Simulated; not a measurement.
Results of a calculation; reference values are marked as such.
All-electron atom: Er II in [Xe] 4f12 6s1.

Level of theory: scalar-relativistic Kohn-Sham, exchange-only B88, spin-polarised, spherical densities, finite nucleus; open shells are filled with parallel spins first (spin-orbit coupling, left out, can overturn this in heavy ions); Fermi nuclear charge, rms radius 5.2516 fm (a radial shooting solver on a logarithmic mesh with Libxc functionals).

Energy parts (eV):
part                  energy
total             -355982.60
kinetic            385973.37
electron-nucleus  -873320.46
Hartree            138840.41
exchange            -7475.92

Orbitals (lengths in bohr, moments of r in powers of bohr):
[
 {"orbital": "1s up", "occ.": "1", "eigenvalue (eV)": "-57374.01", "<r^2>": "0.0005679", "<1/r>": "77.54"},
 {"orbital": "1s down", "occ.": "1", "eigenvalue (eV)": "-57374.00", "<r^2>": "0.0005679", "<1/r>": "77.54"},
 {"orbital": "2s up", "occ.": "1", "eigenvalue (eV)": "-9643.597", "<r^2>": "0.008835", "<1/r>": "18.05"},
 {"orbital": "2s down", "occ.": "1", "eigenvalue (eV)": "-9643.570", "<r^2>": "0.008835", "<1/r>": "18.05"},
 {"orbital": "2p up", "occ.": "3", "eigenvalue (eV)": "-8531.548", "<r^2>": "0.007186", "<1/r>": "16.68"},
 {"orbital": "2p down", "occ.": "3", "eigenvalue (eV)": "-8531.528", "<r^2>": "0.007186", "<1/r>": "16.68"},
 {"orbital": "3s up", "occ.": "1", "eigenvalue (eV)": "-2165.103", "<r^2>": "0.05805", "<1/r>": "6.656"},
 {"orbital": "3s down", "occ.": "1", "eigenvalue (eV)": "-2164.230", "<r^2>": "0.05802", "<1/r>": "6.658"},
 {"orbital": "3p up", "occ.": "3", "eigenvalue (eV)": "-1826.739", "<r^2>": "0.05844", "<1/r>": "6.219"},
 {"orbital": "3p down", "occ.": "3", "eigenvalue (eV)": "-1825.867", "<r^2>": "0.05840", "<1/r>": "6.221"},
 {"orbital": "3d up", "occ.": "5", "eigenvalue (eV)": "-1402.697", "<r^2>": "0.04875", "<1/r>": "5.895"},
 {"orbital": "3d down", "occ.": "5", "eigenvalue (eV)": "-1402.029", "<r^2>": "0.04871", "<1/r>": "5.897"},
 {"orbital": "4s up", "occ.": "1", "eigenvalue (eV)": "-431.9990", "<r^2>": "0.2915", "<1/r>": "2.811"},
 {"orbital": "4s down", "occ.": "1", "eigenvalue (eV)": "-430.1042", "<r^2>": "0.2916", "<1/r>": "2.811"},
 {"orbital": "4p up", "occ.": "3", "eigenvalue (eV)": "-320.6863", "<r^2>": "0.3307", "<1/r>": "2.572"},
 {"orbital": "4p down", "occ.": "3", "eigenvalue (eV)": "-318.8167", "<r^2>": "0.3308", "<1/r>": "2.571"},
 {"orbital": "4d up", "occ.": "5", "eigenvalue (eV)": "-171.5259", "<r^2>": "0.3957", "<1/r>": "2.271"},
 {"orbital": "4d down", "occ.": "5", "eigenvalue (eV)": "-169.6835", "<r^2>": "0.3962", "<1/r>": "2.270"},
 {"orbital": "4f up", "occ.": "7", "eigenvalue (eV)": "-9.2967", "<r^2>": "0.9477", "<1/r>": "1.648"},
 {"orbital": "4f down", "occ.": "5", "eigenvalue (eV)": "-7.6515", "<r^2>": "0.9802", "<1/r>": "1.635"},
 {"orbital": "5s up", "occ.": "1", "eigenvalue (eV)": "-57.7914", "<r^2>": "1.767", "<1/r>": "1.059"},
 {"orbital": "5s down", "occ.": "1", "eigenvalue (eV)": "-56.8000", "<r^2>": "1.778", "<1/r>": "1.054"},
 {"orbital": "5p up", "occ.": "3", "eigenvalue (eV)": "-32.2587", "<r^2>": "2.560", "<1/r>": "0.8729"},
 {"orbital": "5p down", "occ.": "3", "eigenvalue (eV)": "-31.4445", "<r^2>": "2.559", "<1/r>": "0.8701"},
 {"orbital": "6s up", "occ.": "1", "eigenvalue (eV)": "-9.0788", "<r^2>": "15.00", "<1/r>": "0.3419"},
 {"orbital": "6s down", "occ.": "0", "eigenvalue (eV)": "-7.5458", "<r^2>": "15.42", "<1/r>": "0.3428"}
]

The highest occupied level is 4f down at -7.651 eV. The electron density at the nucleus is 9.201e+05 e/bohr^3 (large components only). Summed over all electrons, <r^2> = 52.97 bohr^2, which gives a Langevin (diamagnetic) susceptibility term of -42 x 10^-6 cm^3/mol. For comparison, the ionisation energy in NIST's Atomic Spectra Database is 11.92 eV (semi-empirical). In exact Kohn-Sham theory the highest level is minus the ionisation energy, but local and semilocal functionals leave it too shallow, through self-interaction and a potential that decays too fast; potentials with the right tail come closer. Spin moment in Bohr magnetons: 3.

The calculation behind this took 0.4 s on one thread (processor not recorded).
